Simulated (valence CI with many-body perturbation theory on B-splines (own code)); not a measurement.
# Questions on Rg⁹⁶⁺

Calculated by configuration interaction combined with many-body perturbation theory (CI+MBPT): five valence electrons over a frozen Dirac-Fock core [Ne], radial functions for each j: 9 s, 9 p, 8 d, 6 f, 3 g, 1 h, with the one-electron correlation potential Σ1 (screened to all orders), the two-electron term Σ2, the three-electron term Σ3, Breit, model QED; selected single and double excitations, second order for the rest, scaled by the run's own slope (own B-spline code, finite nucleus).

No measured spectrum was set against this ion. As an estimate, large intervals hold to a few tenths of a per cent, small ones and those within an open d or f shell to about a per cent. Among the levels kept, up to 1500 cm⁻¹ of a level comes from second order outside the variational space, and about a tenth of that is noise between levels of different J, which matters for small intervals. The start configuration was taken from a lighter ion of the sequence.

Levels are named by their leading jj configuration (3d3/2^4 stands for four electrons in 3d with j = 3/2), which in mixed levels can hold well under half, so a name can repeat and another be missing.

Rates and lifetimes use the calculated energies. Strong lines usually hold to 10 to 20 %, long lifetimes can be off by a factor of two.

Task: What is the ground level?

Result: (3s^2 3p1/2^2 3p3/2) J=3/2, composition 50 % 3s²3p³ ²P° + 28 % 3s²3p³ ²D° + 23 % 3s²3p³ ⁴S°, g = 1.304.

Task: What is the ionisation energy?

Result: 15790 eV.

Task: Name the longest-lived excited levels whose lifetime is computed, and their main decay.

Result: (3s^2 3p1/2 3p3/2 3d5/2) J=9/2 at 274.37 Ry lives 65.1 ps, mostly by E2 to (3s^2 3p1/2^2 3d5/2) J=5/2; (3s^2 3p1/2 3p3/2 3d3/2) J=7/2 at 235.82 Ry lives 41.4 ps, mostly by E2 to (3s^2 3p1/2^2 3d3/2) J=3/2; (3s^2 3p1/2^2 3d3/2) J=3/2 at 28.76 Ry lives 30.2 ps, mostly by E1 to (3s^2 3p1/2^2 3p3/2) J=3/2.

Task: Among levels below 288.00 Ry, which E1 lines absorb most strongly from the ground level?

Result: to (3s^2 3p1/2 3p3/2 3d3/2) J=3/2 at 0.3753 nm, f = 0.800; to (3s^2 3p1/2 3p3/2 3d3/2) J=5/2 at 0.3793 nm, f = 0.543; to (3s^2 3p1/2 3p3/2 3d3/2) J=1/2 at 0.3762 nm, f = 0.268.

Task: How well does LS coupling describe the low levels?

Result: Among the lowest 20 levels the leading LS term, summed over configurations, holds 48 % on average. For single configurations the figures are 45 % in LS and 89 % in jj coupling. Terms mix most in the J = 7/2 level at 261.01 Ry, where the leading one holds 29 %.

Task: What are the static dipole polarisabilities of the lowest levels?

Result: (3s^2 3p1/2^2 3p3/2) J=3/2 0.000274 (tensor 1.4e-05) bohr³, of which the core gives 6.50e-06.

Task: Where does the other parity begin?

Result: At (3s^2 3p1/2^2 3d3/2) J=3/2, 28.76 Ry.

Run time: the run behind this took 62 s of wall time on one thread of Arm Neoverse N1. The host was shared with other jobs, which can slow a run.
